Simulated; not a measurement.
C3H9Ga can be A, `C[CH2][GaH][CH3]`, or B, `C[CH](C)[GaH2]`.

Computed with an electronic-structure code on PBE0-D4/def2-TZVP structures; ΔE is electronic, products minus reactants. CCSD(T)/CBS adds triple-zeta CCSD(T) − MP2 to the extrapolated MP2 energy (def2 sets, frozen cores). Functionals use def2-TZVPP. B3LYP here is the variant with VWN-RPA as its local correlation; programs differ in this. For Ga outer-core shells are correlated without core-valence functions, which leaves a few kJ/mol of doubt a bond. Scalar relativity is left out up to krypton. One conformer a species, not always the lowest.

(1) Which is lower in electronic energy at CCSD(T)/CBS, and by how much? (An estimate is asked.)

(2) Give E(B) − E(A) in kJ/mol with PBE-D4, BLYP-D4, B3LYP-D4, MP2/def2-TZVPP, B3LYP, HF/def2-TZVPP, LDA (SPW92). (Estimate.)

(3) Does the order hold for the free energy at 298.15 K (harmonic terms from PBE0-D4)? (Estimate.)

Largest T1 diagnostic: 0.011.

Answers

(1) The calculation gave: A, by 43.8 kJ/mol.

(2) The program gave: PBE-D4 41.4, BLYP-D4 40.6, B3LYP-D4 40.9, MP2/def2-TZVPP 44.7, B3LYP 44.4, HF/def2-TZVPP 38.5, LDA (SPW92) 37.0. None reverses the order clearly.

(3) The program gave: Yes: G(B) − G(A) = +45.4 kJ/mol, for one conformer each. Modes under 60 cm⁻¹, often nearly free rotors, make the harmonic entropy too high.

At CCSD(T), def2-SVP lies −15.1 kJ/mol from the extrapolated value and def2-TZVPP −1.3 kJ/mol. Leaving LDA and LC-ωPBE aside and taking each functional with its dispersion term where it has one, the values, not all of them listed here, spread over 9.9 kJ/mol, from B97M-V to B2PLYP. LDA lies −6.4 kJ/mol from PBE without D4.

Wall-clock times of runs on species here (13 atoms): BLYP-D4/def2-TZVPP single point (2 runs), 1.9 to 2.1 s each; LC-wPBE/def2-TZVPP single point, 2.7 s; B3LYP-D4/def2-TZVPP single point (2 runs), 4.5 to 4.6 s each; CCSD(T)/def2-SVP single point (2 runs), 7 to 7.5 s each; PBE0-D4/def2-TZVP relaxation (2 runs), 42 s to 1.8 min each; CCSD(T)/def2-TZVPP single point (2 runs), 3.1 to 3.2 min each. They ran on 4 threads of Arm Neoverse V2 (where recorded). Some hosts were shared with other jobs. The program was a development build.
